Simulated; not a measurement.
Compare A (`C=C(F)S[SiH3]`) with its isomer B (`F/C=C(\[SiH3])S`).

Program: an electronic-structure code. Geometries: PBE0-D4/def2-TZVP. ΔE: electronic, gas phase. CBS: MP2 limit from def2 TZ/QZ plus the TZ coupled-cluster correction, frozen cores. Functionals use def2-TZVPP. B3LYP here is the variant with VWN-RPA as its local correlation; programs differ in this. Each species was taken in one conformer, which may not be the lowest.

**Question.** Which is lower in electronic energy at CCSD(T)/CBS, and by how much? (Estimate.)

**Answer.** The calculation gave: A, by 60.2 kJ/mol.

**Question.** Give E(B) − E(A) in kJ/mol with B3LYP, CCSD/def2-TZVPP, PBE0-D4, PBE-D4, MP2/def2-TZVPP, r2SCAN-D4, B3LYP-D4. (An estimate is asked.)

**Answer.** The calculation gave: B3LYP 61.1, CCSD/def2-TZVPP 58.2, PBE0-D4 62.5, PBE-D4 61.2, MP2/def2-TZVPP 60.3, r2SCAN-D4 64.2, B3LYP-D4 59.9. None reverses the order clearly.

Largest T1 diagnostic: 0.013.

In def2-TZVPP, CCSD(T) changes the Hartree–Fock value by −6.2 kJ/mol (the triples alone add −0.4 kJ/mol) and MP2 changes it by −3.7 kJ/mol.

Wall-clock times of runs on species here (10 atoms): PBE-D4/def2-TZVPP single point (2 runs), 1.9 to 2.5 s each; CCSD(T)/def2-TZVPP single point (2 runs), 1.7 to 2.2 min each. They ran on 4 threads of Arm Neoverse V1 or Arm Neoverse V2. The hosts were shared, so the times are rough. The program was a development build.
